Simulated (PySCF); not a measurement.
CH₇Si₂, charge +1, singlet, at a GFN2-xTB geometry (a state made from the parent by changing its charge). Base run: HF/3-21G (PySCF).

Geometry (Å):
```xyz
10

Si     1.6228     0.3262    -0.1762
C      0.0904    -0.6524    -0.4840
Si    -1.5860    -0.0108     0.3900
H      2.5118     0.0597     0.9466
H      2.0042     1.4664    -0.9988
H     -0.1326    -0.6919    -1.5538
H      0.2206    -1.6853    -0.1491
H     -2.6025    -0.9750    -0.0082
H     -1.7829     1.3343    -0.1412
H     -1.2757    -0.0090     1.8163
```
Charge +1, spin multiplicity 1.
All else is at PySCF's defaults.
Base energy -616.22095 Eh.

The base run was repeated with changes; each row names its change, and settings that it needs were set with it.

| change | ΔE vs base (µEh) | SCF cycles |
|---|---|---|
| base | 0.0 | 9 |
| conv_tol = 1e-11 | 0.0 | 11 |
| diis = off (with mf.max_cycle = 100) | 0.0 | 14 |
| conv_tol_grad = 1e-3 | 0.0 | 9 |
| diis_space = 20 | 0.0 | 9 |
| level_shift = 0.3 (with mf.max_cycle = 100) | 0.0 | 13 |
| diis_space = 4 | 0.0 | 10 |
| diis = off; damp = 0.3 (with mf.diis_start_cycle = 200; with mf.max_cycle = 150) | 0.0 | 18 |
| solver = newton; init_guess = 1e | 0.0 | - |
| conv_tol = 1e-4 | 1.3 | 5 |
| damp = 0.5; diis_start_cycle = 5 | 0.0 | 11 |
| level_shift = 1.0 (with mf.max_cycle = 100) | 0.0 | 25 |
| diis = off; damp = 0.6 (with mf.diis_start_cycle = 200; with mf.max_cycle = 150) | 0.0 | 32 |
